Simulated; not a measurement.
A set of 12 reactions (group exchange), with CCSD(T)/CBS values in kJ/mol:

```csv
reaction,ΔE
`CN[SiH2][SeH]` + `[F][GeH]([F])[SeH]` → `[F][Ge]([F])([SeH])[SeH]` + `CN[SiH3]`,14.3
`C[NH][Ga]([NH2])[Cl]` + `F/C=C/C(F)F` → `C/C(F)=C/C(F)F` + `[NH2][Ga]([NH2])[Cl]`,-72.2
`O[SiH]([GaH2])CF` + `C=O` → `O=C[SiH](O)CF` + `[GaH3]`,22.5
`[OH][In]([SH])[SeH]` + `[AlH2][NH][SiH3]` → `[SiH3][NH][AlH][SeH]` + `[OH][InH][SH]`,-16.8
`CCCCS(C)(=O)=O` + CH₄ → `CCS(C)(=O)=O` + `CCC`,7.6
`C=[CH][Ga]([CH3])[F]` + SiH₄ → `[CH3][Ga]([F])[SiH3]` + `C=C`,-14.0
`N=C(Cl)[SiH2]O` + CH₄ → `C[SiH2]C(=N)Cl` + H₂O,95.8
`CCCCC(C)O` + `[InH3]` → `C[CH](O)[InH2]` + `CCCC`,8.5
`[SiH3]CN1[SiH2]P1` + `CCl` → `[SiH3]CCCl` + `N1[SiH2]P1`,-36.7
`BC(F)CO` + `C#N` → `N#CC(F)CO` + BH₃,32.5
`F[SiH2]C1(F)CO1` + `CC(F)F` → `CC(F)(F)[SiH2]F` + `FC1CO1`,19.7
`CN[SiH2][SeH]` + `[CH3][InH2]` → `[CH3][InH][SeH]` + `CN[SiH3]`,-55.8
```

Computed with an electronic-structure code on PBE0-D4/def2-TZVP structures; ΔE is electronic, products minus reactants. CBS: MP2 limit from def2 TZ/QZ plus the TZ coupled-cluster correction, frozen cores. This one scheme is used for every species. Double bonds are as drawn, so ΔE can hold a change between cis and trans. Functionals use def2-TZVPP. B3LYP here is the variant with VWN-RPA as its local correlation; programs differ in this. Elements past krypton have def2 core potentials. For Ga, Ge, In, Se outer-core shells are correlated without core-valence functions, which leaves a few kJ/mol of doubt a bond. Scalar relativity is left out up to krypton. Each species was taken in one conformer, which may not be the lowest. Close contacts that the SMILES don't draw, and that count in the energies: O···B 1.75 Å in `BC(F)CO`.

Task: Give the mean, mean absolute and largest difference (level minus CCSD(T)/CBS, kJ/mol) for: PBE0-D4, B3LYP-D4, ωB97M-V, B2PLYP, r2SCAN, PBE0, B3LYP, HF/def2-TZVPP, MP2/def2-TZVPP, SCS-MP2/def2-TZVPP, CCSD/def2-TZVPP, HF/def2-QZVPP, HF/CBS(def2), MP2/CBS(def2). (Estimate.)

Result: Computed: 
```csv
level,mean,mean absolute,largest
PBE0-D4,0.0,3.5,-10.5
B3LYP-D4,0.1,3.9,9.2
ωB97M-V,0.7,3.3,8.3
B2PLYP,-0.8,3.2,8.9
r2SCAN,-0.9,3.2,-6.7
PBE0,-1.5,2.9,-11.5
B3LYP,-2.3,5.1,-10.1
HF/def2-TZVPP,-2.8,10.3,-40.6
MP2/def2-TZVPP,1.1,2.5,8.8
SCS-MP2/def2-TZVPP,0.8,3.6,8.3
CCSD/def2-TZVPP,0.3,2.6,6.3
HF/def2-QZVPP,-2.9,10.3,-41.1
HF/CBS(def2),-2.9,10.4,-41.2
MP2/CBS(def2),0.2,2.1,6.4
```

The largest T1 diagnostic in the set is 0.016, for `[OH][InH][SH]` (customary mark 0.02).

CCSD(T)/CBS is a level of theory with its own doubt, and the functionals carry their triple-zeta basis error, so these figures describe this set and don't rank the functionals.

Wall times of runs on species here (3 to 21 atoms): PBE0-D4/def2-TZVPP single point (45 runs), 0.2 to 5.5 s each on 2 to 4 threads, plus one NVIDIA H100 GPU for 3 of the runs; CCSD(T)/def2-QZVPP single point (11 runs), 1.4 to 33 s each on 2 threads, plus one NVIDIA H100 GPU for 2 of the runs; MP2/def2-QZVPP single point (34 runs), 3.5 to 37 s each on 2 to 4 threads, plus one NVIDIA H100 GPU for 4 of the runs; PBE0-D4/def2-TZVP vibrational analysis (37 runs), 0.8 s to 3.6 min each on 2 to 4 threads. They ran on various AMD EPYC, Arm Neoverse and Intel Xeon processors (where recorded). Some hosts and some GPUs were shared with other jobs. The program was a development build.
